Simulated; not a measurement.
Relaxation of ZrH4 (start shape: seesaw). Method: CCSD(T)/def2-TZVP with def2 ECPs, restricted, no frozen orbitals as run.

Input:
```yaml
crystal:
  periodic: [false, false, false]
  atoms:
    - { symbol: Zr, position_ang: [-0.21, -0.3637, 0.0] }
    - { symbol: H, position_ang: [-0.21, -0.3637, 2.1] }
    - { symbol: H, position_ang: [-0.21, -0.3637, -2.1] }
    - { symbol: H, position_ang: [1.89, -0.3637, 0.0] }
    - { symbol: H, position_ang: [-1.26, 1.4549, 0.0] }
basis:
  gaussian: { orbitals: def2-TZVP }
correlation:
  method: ccsd_t
scf:
  omitted_lower_state_checks: [cluster_reference, increment]
magnetization:
  spin_polarized: false
relax:
  f_tol: 0.004
  max_steps: 150
  escape_saddle: false
```

Output:

```
[...]
perturbative tasks: 256 of 336
perturbative tasks: 288 of 336
perturbative tasks: 320 of 336
perturbative correction -0.23821170 eV, -0.0087541183 hartree
the calculation of the forces begins
relax step   5: F+E_penalty+E_count = -1336.44204368 eV  Δ(F+E_penalty+E_count) = -2.683e-1 eV  max|allowed force component| = 3.101e-1 eV/Å  Δτ_max = 0.2000 Å  (39 SCF iters, accepted)
these checks for a lower state are left out or cut short: starts, cluster_reference, orbital_swaps, neighbouring_geometries, increment
integrals: 0.03 GiB planned
598 factors; integrals over basis functions are off by at most 1.0e-3 eV
mean field: 0.09 GiB planned
mean field evaluation 64: about -1327.2794 eV, gradient 2.8e-6 eV
mean field -1327.27939947 eV, -48.7766182681 hartree, gradient 2.8e-6 eV, S^2 0.000000; 0 other end points of the search recorded, 0 dependent functions left out
reference -1327.27939947 eV, -48.7766182681 hartree; 8, 8 occupied and 56, 56 virtual orbitals, 598 factors
densities: 0.18 GiB planned
second order -8.21734504 eV of doubles, -0.00000000 eV of singles
coupled cluster: 0.14 GiB planned
cycle   1  -8.68480727 eV  change   -4.7e-1 eV  update   8.1e-2  0.10 s
cycle   2  -8.94887371 eV  change   -2.6e-1 eV  update   2.6e-2  0.09 s
cycle   3  -9.01033253 eV  change   -6.1e-2 eV  update   1.5e-2  0.10 s
cycle   4  -9.00224488 eV  change    8.1e-3 eV  update   5.2e-3  0.08 s
cycle   5  -9.00158597 eV  change    6.6e-4 eV  update   1.5e-3  0.08 s
cycle   6  -9.00192668 eV  change   -3.4e-4 eV  update   4.5e-4  0.08 s
cycle   7  -9.00196282 eV  change   -3.6e-5 eV  update   1.1e-4  0.08 s
cycle   8  -9.00199407 eV  change   -3.1e-5 eV  update   3.3e-5  0.07 s
cycle   9  -9.00199182 eV  change    2.3e-6 eV  update   9.9e-6  0.08 s
cycle  10  -9.00198808 eV  change    3.7e-6 eV  update   2.9e-6  0.08 s
perturbative tasks: 0 of 336
perturbative tasks: 32 of 336
perturbative tasks: 64 of 336
perturbative tasks: 96 of 336
perturbative tasks: 128 of 336
perturbative tasks: 160 of 336
perturbative tasks: 192 of 336
perturbative tasks: 224 of 336
perturbative tasks: 256 of 336
perturbative tasks: 288 of 336
perturbative tasks: 320 of 336
perturbative correction -0.23671690 eV, -0.0086991855 hartree
the calculation of the forces begins
relax step   6: F+E_penalty+E_count = -1336.51810444 eV  Δ(F+E_penalty+E_count) = -7.606e-2 eV  max|allowed force component| = 2.772e-2 eV/Å  Δτ_max = 0.1789 Å  (37 SCF iters, accepted)
these checks for a lower state are left out or cut short: starts, cluster_reference, orbital_swaps, neighbouring_geometries, increment
integrals: 0.03 GiB planned
598 factors; integrals over basis functions are off by at most 9.9e-4 eV
mean field: 0.09 GiB planned
mean field -1327.28153532 eV, -48.7766967594 hartree, gradient 1.6e-6 eV, S^2 0.000000; 0 other end points of the search recorded, 0 dependent functions left out
reference -1327.28153532 eV, -48.7766967594 hartree; 8, 8 occupied and 56, 56 virtual orbitals, 598 factors
densities: 0.18 GiB planned
second order -8.21424836 eV of doubles, -0.00000000 eV of singles
coupled cluster: 0.14 GiB planned
cycle   1  -8.68195227 eV  change   -4.7e-1 eV  update   8.1e-2  0.07 s
cycle   2  -8.94635099 eV  change   -2.6e-1 eV  update   2.6e-2  0.07 s
cycle   3  -9.00813492 eV  change   -6.2e-2 eV  update   1.5e-2  0.09 s
cycle   4  -9.00003437 eV  change    8.1e-3 eV  update   5.3e-3  0.10 s
cycle   5  -8.99937406 eV  change    6.6e-4 eV  update   1.5e-3  0.09 s
cycle   6  -8.99971648 eV  change   -3.4e-4 eV  update   4.6e-4  0.07 s
cycle   7  -8.99975280 eV  change   -3.6e-5 eV  update   1.1e-4  0.08 s
cycle   8  -8.99978419 eV  change   -3.1e-5 eV  update   3.3e-5  0.08 s
cycle   9  -8.99978181 eV  change    2.4e-6 eV  update   9.9e-6  0.08 s
cycle  10  -8.99977821 eV  change    3.6e-6 eV  update   2.8e-6  0.07 s
perturbative tasks: 0 of 336
perturbative tasks: 32 of 336
perturbative tasks: 64 of 336
perturbative tasks: 96 of 336
perturbative tasks: 128 of 336
perturbative tasks: 160 of 336
perturbative tasks: 192 of 336
perturbative tasks: 224 of 336
perturbative tasks: 256 of 336
perturbative tasks: 288 of 336
perturbative tasks: 320 of 336
perturbative correction -0.23699200 eV, -0.0087092954 hartree
the calculation of the forces begins
relax step   7: F+E_penalty+E_count = -1336.51830553 eV  Δ(F+E_penalty+E_count) = -2.011e-4 eV  max|allowed force component| = 1.293e-2 eV/Å  Δτ_max = 0.0088 Å  (37 SCF iters, accepted)
these checks for a lower state are left out or cut short: starts, cluster_reference, orbital_swaps, neighbouring_geometries, increment
integrals: 0.03 GiB planned
598 factors; integrals over basis functions are off by at most 9.9e-4 eV
mean field: 0.09 GiB planned
mean field -1327.28089197 eV, -48.7766731166 hartree, gradient 1.1e-6 eV, S^2 0.000000; 0 other end points of the search recorded, 0 dependent functions left out
reference -1327.28089197 eV, -48.7766731166 hartree; 8, 8 occupied and 56, 56 virtual orbitals, 598 factors
densities: 0.18 GiB planned
second order -8.21532806 eV of doubles, -0.00000000 eV of singles
coupled cluster: 0.14 GiB planned
cycle   1  -8.68294740 eV  change   -4.7e-1 eV  update   8.1e-2  0.11 s
cycle   2  -8.94722882 eV  change   -2.6e-1 eV  update   2.6e-2  0.07 s
cycle   3  -9.00889774 eV  change   -6.2e-2 eV  update   1.5e-2  0.07 s
cycle   4  -9.00080186 eV  change    8.1e-3 eV  update   5.3e-3  0.06 s
cycle   5  -9.00014225 eV  change    6.6e-4 eV  update   1.5e-3  0.06 s
cycle   6  -9.00048416 eV  change   -3.4e-4 eV  update   4.6e-4  0.06 s
cycle   7  -9.00052032 eV  change   -3.6e-5 eV  update   1.1e-4  0.05 s
cycle   8  -9.00055141 eV  change   -3.1e-5 eV  update   3.3e-5  0.06 s
cycle   9  -9.00054910 eV  change    2.3e-6 eV  update   9.9e-6  0.06 s
cycle  10  -9.00054564 eV  change    3.5e-6 eV  update   2.8e-6  0.06 s
perturbative tasks: 0 of 336
perturbative tasks: 32 of 336
perturbative tasks: 64 of 336
perturbative tasks: 96 of 336
perturbative tasks: 128 of 336
perturbative tasks: 160 of 336
perturbative tasks: 192 of 336
perturbative tasks: 224 of 336
perturbative tasks: 256 of 336
perturbative tasks: 288 of 336
perturbative tasks: 320 of 336
perturbative correction -0.23689413 eV, -0.0087056986 hartree
the calculation of the forces begins
relax step   8: F+E_penalty+E_count = -1336.51833174 eV  Δ(F+E_penalty+E_count) = -2.621e-5 eV  max|allowed force component| = 8.702e-5 eV/Å  Δτ_max = 0.0013 Å  (30 SCF iters, accepted)
these checks for a lower state are left out or cut short: cluster_reference, increment
integrals: 0.03 GiB planned
598 factors; integrals over basis functions are off by at most 9.9e-4 eV
mean field: 0.09 GiB planned
mean field evaluation 96: about -1327.2809 eV, gradient 1.1e-6 eV
mean field -1327.28089197 eV, -48.7766731166 hartree, gradient 1.1e-6 eV, S^2 0.000000; 1 other end points of the search recorded, 0 dependent functions left out
reference -1327.28089197 eV, -48.7766731166 hartree; 8, 8 occupied and 56, 56 virtual orbitals, 598 factors
densities: 0.18 GiB planned
second order -8.21532806 eV of doubles, -0.00000000 eV of singles
coupled cluster: 0.14 GiB planned
cycle   1  -8.68294740 eV  change   -4.7e-1 eV  update   8.1e-2  0.07 s
cycle   2  -8.94722882 eV  change   -2.6e-1 eV  update   2.6e-2  0.05 s
cycle   3  -9.00889775 eV  change   -6.2e-2 eV  update   1.5e-2  0.06 s
cycle   4  -9.00080184 eV  change    8.1e-3 eV  update   5.3e-3  0.07 s
cycle   5  -9.00014226 eV  change    6.6e-4 eV  update   1.5e-3  0.06 s
cycle   6  -9.00048416 eV  change   -3.4e-4 eV  update   4.6e-4  0.06 s
cycle   7  -9.00052038 eV  change   -3.6e-5 eV  update   1.1e-4  0.06 s
cycle   8  -9.00055139 eV  change   -3.1e-5 eV  update   3.3e-5  0.06 s
cycle   9  -9.00054908 eV  change    2.3e-6 eV  update   9.9e-6  0.06 s
cycle  10  -9.00054562 eV  change    3.5e-6 eV  update   2.8e-6  0.07 s
perturbative tasks: 0 of 336
perturbative tasks: 32 of 336
perturbative tasks: 64 of 336
perturbative tasks: 96 of 336
perturbative tasks: 128 of 336
perturbative tasks: 160 of 336
perturbative tasks: 192 of 336
perturbative tasks: 224 of 336
perturbative tasks: 256 of 336
perturbative tasks: 288 of 336
perturbative tasks: 320 of 336
perturbative correction -0.23689412 eV, -0.0087056985 hartree
the calculation of the forces begins
Total energy: -1336.51833172 eV, -49.1161427661 hartree
Atom 0 at    -0.000003     0.000015    -0.000000 Å, force    -0.000050    -0.000087    -0.000000 eV/Å
Atom 1 at    -0.533620    -0.924246     1.509274 Å, force     0.000042     0.000073    -0.000058 eV/Å
Atom 2 at    -0.533620    -0.924246    -1.509274 Å, force     0.000042     0.000073     0.000058 eV/Å
Atom 3 at     1.840672     0.169671     0.000000 Å, force     0.000028    -0.000056    -0.000000 eV/Å
Atom 4 at    -0.773428     1.678907    -0.000000 Å, force    -0.000062    -0.000004    -0.000000 eV/Å
Dipole moment:    -0.000003    -0.000005     0.000000 e Å
Checks for a lower state left out: cluster_reference, increment
```

Vibrations at the relaxed geometry, end of the output:

```
perturbative tasks: 128 of 336
perturbative tasks: 160 of 336
perturbative tasks: 192 of 336
perturbative tasks: 224 of 336
perturbative tasks: 256 of 336
perturbative tasks: 288 of 336
perturbative tasks: 320 of 336
perturbative correction -0.23689029 eV, -0.0087055576 hartree
the calculation of the forces begins
mean field evaluation 96: about -1327.2818 eV, gradient 3.3e-2 eV
Total energy: -1336.51833005 eV, -49.1161427046 hartree
Atom 0 at    -0.000003     0.000015     0.000000 Å, force    -0.000051    -0.000088    -0.000000 eV/Å
Atom 1 at    -0.533620    -0.924246     1.509274 Å, force     0.000042     0.000074    -0.000058 eV/Å
Atom 2 at    -0.533620    -0.924246    -1.509274 Å, force     0.000042     0.000074     0.000058 eV/Å
Atom 3 at     1.840672     0.169671     0.000000 Å, force     0.000029    -0.000056    -0.000000 eV/Å
Atom 4 at    -0.773428     1.678907    -0.000000 Å, force    -0.000063    -0.000003     0.000000 eV/Å
Dipole moment:    -0.000003    -0.000005    -0.000000 e Å
Vibrations: 513.68 513.70 513.71 613.27 613.28 1712.29 1712.32 1712.34 1772.80 cm⁻¹, zero-point energy 0.599922 eV
Checks for a lower state left out: cluster_reference, increment
```

Outcome: the intended bonds are there, in a shape that is tetrahedral; minimum. Frozen orbitals beyond the core potentials: 0. Bonds are judged by distance (1.2 times the sum of covalent radii, 1.32 for bridging hydrogen, 1.5 where pieces are held stiffly; atoms across a flat four-ring of two O, N, S or halogen bridges, and doubly bridged s-block atoms, are not joined).
